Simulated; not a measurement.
Program: an electronic-structure code. Geometries: PBE0-D4/def2-TZVP. ΔE: electronic, gas phase. CCSD(T)/CBS adds triple-zeta CCSD(T) − MP2 to the extrapolated MP2 energy (def2 sets, frozen cores). This one scheme is used for every species. Functionals use def2-TZVPP. B3LYP here is the variant with VWN-RPA as its local correlation; programs differ in this. One conformer a species, not always the lowest.

Consider the ligand exchange at the Si–S bond: `C=C[SiH2]S[SiH](Cl)Cl` + CH₃OH → `CO[SiH](Cl)Cl` + `C=C[SiH2]S`.

```json
{"level": "PBE0-D4", "ΔE (kcal/mol)": "-8.2", "difference from CCSD(T)/CBS": "2.4"}
{"level": "B3LYP-D4", "ΔE (kcal/mol)": "-10.6", "difference from CCSD(T)/CBS": "0.0"}
{"level": "ωB97X-V", "ΔE (kcal/mol)": "-11.3", "difference from CCSD(T)/CBS": "-0.7"}
{"level": "ωB97M-V", "ΔE (kcal/mol)": "-11.0", "difference from CCSD(T)/CBS": "-0.4"}
{"level": "B2PLYP", "ΔE (kcal/mol)": "-13.4", "difference from CCSD(T)/CBS": "-2.8"}
{"level": "CCSD/def2-TZVPP", "ΔE (kcal/mol)": "-13.0", "difference from CCSD(T)/CBS": "-2.4"}
{"level": "CCSD(T)/def2-TZVPP", "ΔE (kcal/mol)": "-11.8", "difference from CCSD(T)/CBS": "-1.2"}
{"level": "HF/def2-QZVPP", "ΔE (kcal/mol)": "-18.3", "difference from CCSD(T)/CBS": "-7.7"}
{"level": "SCS-MP2/def2-QZVPP", "ΔE (kcal/mol)": "-11.5", "difference from CCSD(T)/CBS": "-0.9"}
{"level": "CCSD/CBS(def2)", "ΔE (kcal/mol)": "-11.8", "difference from CCSD(T)/CBS": "-1.2"}
{"level": "CCSD(T)/CBS", "ΔE (kcal/mol)": "-10.6", "difference from CCSD(T)/CBS": "0"}
```

Largest T1 diagnostic among the species: 0.011.

In def2-TZVPP, CCSD(T) changes the Hartree–Fock value by +6.1 kcal/mol (the triples alone add +1.2 kcal/mol) and MP2 changes it by +7.8 kcal/mol. The D4 term adds +4.1 kcal/mol with B3LYP and +2.4 kcal/mol with PBE0; it sums over pairs of atoms, weighted by their polarisabilities, and B3LYP, whose exchange is more repulsive, gets the larger term.

CCSD(T)/CBS has its own doubt, a few kJ/mol and more with outer-core shells, so smaller differences from it don't rank the levels.

Wall-clock times of runs on species here (6 to 13 atoms): PBE0-D4/def2-TZVPP single point (4 runs), 1.2 to 4.7 s each on 2 to 4 threads, plus one NVIDIA H100 GPU for one of the runs; wB97M-V/def2-TZVPP single point (4 runs), 5 to 18 s each on 2 to 4 threads, plus one NVIDIA H100 GPU for one of the runs; PBE0-D4/def2-TZVP relaxation (4 runs), 6 to 46 s each on 2 to 4 threads, plus one NVIDIA H100 GPU for one of the runs; PBE0-D4/def2-TZVP vibrational analysis (3 runs), 29 s to 3.6 min each on 2 to 4 threads. They ran on AMD EPYC 7R13 or Arm Neoverse V1 (where recorded). Some hosts and some GPUs were shared, and the program was a development build.
